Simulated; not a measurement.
`IC1CO1` + H₂Se → `[SeH]C1CO1` + HI at 500 K and 1 bar (substitution at a C–I bond).

Isolated molecules relaxed with PBE0-D4/def2-TZVP; ΔE leaves out vibrations. CCSD(T)/CBS adds triple-zeta CCSD(T) − MP2 to the extrapolated MP2 energy (def2 sets, frozen cores). Elements past krypton have def2 core potentials. For I, Se outer-core shells are correlated without core-valence functions, which leaves a few kJ/mol of doubt a bond. Scalar relativity is left out up to krypton. One conformer a species, not always the lowest.

```tsv
species	CCSD(T)/CBS energy (Eh)	H − E (kJ/mol)	S (J/(mol·K))
`IC1CO1`	-450.46442	154.2	338.1
H₂Se	-2401.89790	53.1	237.8
`[SeH]C1CO1`	-2554.32468	178.9	351.9
HI	-298.03592	28.6	221.6
```

H − E and S are ideal-gas, rigid-rotor, harmonic terms from PBE0-D4/def2-TZVP, for one conformer and one mirror image of each species. 1 Eh = 2625.50 kJ/mol, R = 8.31446 J/(mol·K).

Q: By hand: ΔE, ΔH, ΔS and ΔG.

A: ΔE = (-2554.32468) + (-298.03592) − (-450.46442) − (-2401.89790) = 0.00172 Eh = 4.5 kJ/mol. Δ(H − E) = 178.9 + 28.6 − 154.2 − 53.1 = 0.2, so ΔH = 4.7 kJ/mol. ΔS = 351.9 + 221.6 − 338.1 − 237.8 = -2.4 J/(mol·K). ΔG = 4.7 − 500 × (-2.4)/1000 = 5.9 kJ/mol.

Q: By hand: the equilibrium constant, and the temperature at which ΔG would vanish if ΔH and ΔS stayed fixed.

A: log₁₀ K = −ΔG/(RT ln 10) = -0.6. ΔH and −TΔS have one sign here, so there is no such temperature. One of them is within its doubt of zero, so this could turn.

The number of gas molecules stays the same, so ΔS is small and ΔH decides. The sign of ΔG lies within the doubt. A doubt of 5 kJ/mol in ΔE shifts log₁₀ K by 0.5 here. Other conformers and mirror images would add mixing entropy, several J/(mol·K) or more a flexible species. These are equilibria of isolated gas molecules and say nothing of rates. Largest T1 diagnostic: 0.011 (customary marks: 0.02 for closed shells, 0.045 for open ones).

Wall times of runs on species here (2 to 8 atoms): PBE0-D4/def2-TZVP relaxation (4 runs), 2 to 31 s each; PBE0-D4/def2-TZVP vibrational analysis (4 runs), 3.6 s to 2 min each. They ran on 2 threads of various AMD EPYC and Arm Neoverse processors (where recorded). Some hosts were shared, so the times are rough. The program was a development build.
